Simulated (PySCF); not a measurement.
Cl₃H₄NSi₂. Atoms are numbered in the order given.

```xyz
10

Si    -2.5540     0.0986     0.9770
N     -1.0448     0.8595     0.5048
Si     0.3483     0.1066    -0.1180
Cl     1.1075    -1.2868     1.1789
Cl     1.7554     1.5561    -0.4518
Cl    -0.0347    -0.8794    -1.8732
H     -2.3904    -1.3578     0.7140
H     -3.6929     0.6404     0.1788
H     -2.8366     0.3305     2.4242
H     -0.9670     1.8683     0.6069
```
Charge 0, spin multiplicity 1.

The structure is a stationary point at PBE0-D3(BJ)/def2-SVP. The values are those of a single conformer.

These are PBE/def2-TZVP (PySCF) values and carry that method's errors.

Atomic charges (e):

| atom | meta-Löwdin | IAO | Mulliken |
|---|---|---|---|
| Si1 | 0.56 | 0.71 | ___ |
| N2 | -0.78 | -0.93 | -0.41 |
| Si3 | 0.99 | 1.12 | ___ |
| Cl4 | -0.26 | -0.28 | -0.18 |
| Cl5 | -0.26 | -0.28 | -0.18 |
| Cl6 | -0.26 | -0.28 | -0.18 |
| H7 | -0.07 | -0.10 | 0.00 |
| H8 | -0.09 | -0.12 | -0.02 |
| H9 | -0.09 | -0.12 | -0.02 |
| H10 | 0.26 | 0.29 | ___ |

### Question
Fill in the missing entries. (The exact figures need the calculation; the answer reports its results.)

### Answer

- Si1, Mulliken: 0.20
- Si3, Mulliken: 0.56
- H10, Mulliken: 0.23

Computed Mayer and Wiberg (Löwdin basis) orders of the bonds:
| bond | Mayer | Wiberg |
|---|---|---|
| Si1–N2 | 1.07 | 1.38 |
| N2–Si3 | 1.23 | 1.48 |
| Si3–Cl4 | 1.21 | 1.85 |
| Si3–Cl5 | 1.21 | 1.85 |
| Si3–Cl6 | 1.21 | 1.85 |
| Si1–H7 | 0.95 | 0.95 |
| Si1–H8 | 0.93 | 0.96 |
| Si1–H9 | 0.93 | 0.96 |
| N2–H10 | 0.88 | 0.87 |
